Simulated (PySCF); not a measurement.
Ionisation energy of Md(69+) by level of theory

Md(69+) [Ar] 3d10 4s2 4p2 (3P) → Md(70+) [Ar] 3d10 4s2 4p1 (2P), as a difference of total energies. All numbers are calculated (PySCF 2.14, scalar relativity by spin-free X2C-1e, in an uncontracted even-tempered set (17 s from 12 bohr⁻², ratio 2.5; 14 p from 16 bohr⁻², ratio 2.5; 7 d from 28 bohr⁻², ratio 2.5; 4 f from 73 bohr⁻², ratio 2.7; 4 g from 110 bohr⁻², ratio 2.7)). Correlated levels: outer shells: [Ne] frozen; virtual orbitals above 40 to 60 times the deepest correlated orbital energy dropped. The calculations carry no spin-orbit coupling.

```tsv
method	ionisation energy (eV)
UHF	5215.1
LDA	5217.6
PBE	5217.0
B3LYP	5217.8
B97-3	5216.4
MP2 (outer shells)	5216.3
SCS-MP2 (outer shells)	5216.1
```

Question: Estimate what PBE0 gives.

Answer: 5216.9 eV, closest to PBE among the rows shown.

Question: Estimate what r2SCAN gives.

Answer: 5217.3 eV, closest to PBE among the rows shown.

Spin-orbit coupling is strong in these open shells (close to jj coupling). The scalar numbers leave it out and a first-order estimate fails, so it can dominate the gap to the real levels.

Breit and QED terms and the two-electron picture change are absent.

For comparison: 5580 ± 50 eV (theoretical estimate listed by NIST; NIST Atomic Spectra Database, ionization energies).
